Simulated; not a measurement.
Geometry optimisation, DFT PBE, scalar-relativistic, plane waves, PAW.

The input (input.yaml):

```yaml
accuracy: low
crystal:
  lattice:
    - [7.67918, 0.0, 0.0]
    - [3.83959, 6.650365, 0.0]
    - [0.0, 0.0, 18.578765]
  atoms:
    - { symbol: H, position: [0.1666667, 0.1666667, 0.0538249] }
    - { symbol: H, position: [0.6666667, 0.1666667, 0.0538249] }
    - { symbol: H, position: [0.1666667, 0.6666667, 0.0538249] }
    - { symbol: H, position: [0.6666667, 0.6666667, 0.0538249] }
    - { symbol: Si, position: [0.1666667, 0.1666667, 0.1345622] }
    - { symbol: Si, position: [0.6666667, 0.1666667, 0.1345622] }
    - { symbol: Si, position: [0.1666667, 0.6666667, 0.1345622] }
    - { symbol: Si, position: [0.6666667, 0.6666667, 0.1345622] }
    - { symbol: Si, position: [-0.1666667, 0.3333333, 0.1767476] }
    - { symbol: Si, position: [0.3333333, 0.3333333, 0.1767476] }
    - { symbol: Si, position: [-0.1666667, 0.8333333, 0.1767476] }
    - { symbol: Si, position: [0.3333333, 0.8333333, 0.1767476] }
    - { symbol: Si, position: [-0.1666667, 0.3333333, 0.3033039] }
    - { symbol: Si, position: [0.3333333, 0.3333333, 0.3033039] }
    - { symbol: Si, position: [-0.1666667, 0.8333333, 0.3033039] }
    - { symbol: Si, position: [0.3333333, 0.8333333, 0.3033039] }
    - { symbol: Si, position: [0.0, 0.0, 0.3454893] }
    - { symbol: Si, position: [0.5, 0.0, 0.3454893] }
    - { symbol: Si, position: [0.0, 0.5, 0.3454893] }
    - { symbol: Si, position: [0.5, 0.5, 0.3454893] }
    - { symbol: Cl, position: [0.5, 0.0, 0.4617511] }
    - { symbol: Cl, position: [0.0, 0.5, 0.4617511] }
    - { symbol: Cl, position: [0.5, 0.5, 0.4617511] }
    - { symbol: Si, position: [0.1860668, -0.0029913, 0.5645566], spin: 1.0 }
    - { symbol: H, position: [0.0103606, -0.014517, 0.5380296] }
    - { symbol: H, position: [0.373125, -0.1785565, 0.5380296] }
    - { symbol: H, position: [0.1745285, 0.1840875, 0.5380296] }
    - { symbol: H, position: [0.1860668, -0.0029913, 0.6442175] }
magnetization:
  spin_polarized: true
basis:
  ecutwfc: 420.0
kpoints:
  mp_grid: { grid: [2, 2, 1] }
hamiltonian:
  xc: pbe
  pseudopotentials: { kind: paw, paw: { folder: soft_1 } }
scf:
  occupations: { method: fermi_dirac, width: 0.02 }
  lower_state_search: "off"
relax:
  f_tol: 0.08
  max_steps: 25
  adjacent_minimum: "off"
  constraints: [{ sites: [0, 1, 2, 3, 4, 5, 6, 7] }]
```

Command:

```bash
$ dft run input.yaml --threads 2 --pin off --max-ram 5120MiB --backend cpu --events-out ev --progress --plain --runs-dir out
```

**Question.** Where does it end, and by what steps?

**Answer.** The run converged. The threshold is loose, so the end isn't yet a minimum. The force dipped under the threshold on the way, but the program's further checks kept it going. Limits of this set-up: slab without dipole correction, no dispersion correction for a molecule that may bind weakly, a typed lattice constant that wasn't relaxed here, low accuracy level. After 10 steps the energy has fallen by 0.645 eV; H26 moved furthest, 1.49 Å.

| step | energy less start (eV) | largest force component (eV/Å) | accepted |
| --- | --- | --- | --- |
| 0 | 0.0000 | 1.738 | yes |
| 1 | -0.3697 | 0.464 | yes |
| 2 | -0.4847 | 0.208 | yes |
| 3 | -0.5506 | 0.087 | yes |
| 4 | -0.5888 | 0.162 | yes |
| 5 | -0.6163 | 0.108 | yes |
| 6 | -0.6326 | 0.045 | yes |
| 7 | -0.6404 | 0.059 | yes |
| 8 | -0.6436 | 0.081 | yes |
| 9 | -0.6446 | 0.060 | yes |
| 10 | -0.6446 | 0.060 | yes |

```xyz
28
Lattice="7.6792 0.0000 0.0000 3.8396 6.6504 0.0000 0.0000 0.0000 18.5788" Properties=species:S:1:pos:R:3
H 1.920 1.108 1.000
H 5.759 1.108 1.000
H 3.840 4.434 1.000
H 7.679 4.434 1.000
Si 1.920 1.108 2.500
Si 5.759 1.108 2.500
Si 3.840 4.434 2.500
Si 7.679 4.434 2.500
Si 0.000 2.219 3.265
Si 3.840 2.217 3.264
Si 1.918 5.541 3.266
Si 5.762 5.541 3.264
Si 0.000 2.213 5.630
Si 3.839 2.217 5.626
Si 1.925 5.544 5.633
Si 5.757 5.543 5.629
Si 0.002 0.001 6.358
Si 3.840 0.000 6.398
Si 1.920 3.325 6.400
Si 5.760 3.325 6.398
Cl 3.846 0.004 8.482
Cl 1.925 3.323 8.483
Cl 5.749 3.322 8.481
Si 0.900 -0.060 11.618
H -0.250 -0.153 10.668
H 1.801 -1.236 11.438
H 1.661 1.199 11.368
H 0.379 -0.049 13.022
```

Whether the end is a true minimum wasn't checked by a vibrational analysis.

Time of the run: 3.3 min on 2 threads of Arm Neoverse V1, on a shared host, peak memory 1.5 GiB.
